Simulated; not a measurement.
Two members of one family (Series SnH2MeX), computed with an electronic-structure code in the gas phase; def2 core potentials for Sn, no spin–orbit coupling. Binding counts from free atoms in the multiplicity of their measured ground term, without zero-point energy. A dash marks a value that wasn't run or was left out as unsound. The structures are stationary points that may keep the symmetry of their start.

First: SnH2Me(vinyl) (singlet, charge 0, PBE-D4/def2-SVP geometry).

```csv
atom,x (Å),y (Å),z (Å)
Sn1,-0.641,-0.435,0.596
H2,-1.668,-1.833,0.567
H3,-0.020,-0.198,2.198
C4,-1.780,1.301,-0.043
H5,-2.648,1.453,0.627
H6,-2.146,1.151,-1.076
H7,-1.136,2.201,-0.014
C8,1.060,-0.737,-0.696
C9,2.331,-0.671,-0.258
H10,0.875,-0.946,-1.766
H11,2.581,-0.467,0.799
H12,3.193,-0.820,-0.934
```

```csv
level,HOMO (eV),LUMO (eV),gap (eV),vertical IE (eV),vertical triplet (eV),binding per atom (eV)
PBE-D4/def2-SVP,-6.45,-1.12,5.33,–,–,3.68
r2SCAN-D4/def2-TZVP,-6.76,-1.11,5.65,9.32,3.94,3.62
PBE0-D4/def2-SVP,-7.60,-0.13,7.46,–,–,3.64
PBE0-D4/def2-TZVP,-7.65,-0.34,7.31,9.51,4.07,3.63
r2SCAN0-D4/def2-TZVP,-7.80,-0.22,7.58,–,–,3.59
```

Second: SnH2Me(NHMe) (singlet, charge 0, PBE-D4/def2-SVP geometry).

```xyz
13

Sn   -0.600   -0.128    0.765
H    -0.678    1.312    1.724
H    -2.221   -0.679    0.411
C     0.567   -1.696    1.693
H     0.106   -1.997    2.654
H     1.593   -1.327    1.878
H     0.613   -2.580    1.027
N     0.469    0.441   -0.921
C    -0.047    1.511   -1.762
H     0.726   -0.378   -1.486
H    -0.984    1.286   -2.334
H    -0.264    2.408   -1.142
H     0.718    1.826   -2.508
```

Problem. Estimate the same table for the second.

Solution. 
```tsv
level	HOMO (eV)	LUMO (eV)	gap (eV)	vertical IE (eV)	vertical triplet (eV)	binding per atom (eV)
PBE-D4/def2-SVP	-4.76	-0.28	4.48	–	–	3.46
r2SCAN-D4/def2-TZVP	-5.27	-0.28	4.98	8.20	4.48	3.40
PBE0-D4/def2-SVP	-6.17	0.57	6.74	–	–	3.41
PBE0-D4/def2-TZVP	-6.35	0.15	6.50	8.31	4.59	3.41
r2SCAN0-D4/def2-TZVP	-6.53	0.40	6.93	–	–	3.36
```

Wall-clock times with 12 to 13 atoms in the input: PBE-D4/def2-SVP single point (2 runs), 1.5 to 3 s each; PBE0-D4/def2-SVP single point (2 runs), 2 to 4.4 s each; PBE0-D4/def2-TZVP single point (6 runs), 4.2 to 19 s each; r2SCAN0-D4/def2-TZVP single point (2 runs), 7 to 15 s each; r2SCAN-D4/def2-TZVP single point (6 runs), 6 to 17 s each; PBE-D4/def2-SVP relaxation (2 runs), 14 to 85 s each. They ran on 2 to 4 threads of Arm Neoverse V2 or Intel Xeon at 2.5 GHz. This isn't a like-for-like benchmark. The hosts were shared, and the program was a development build.
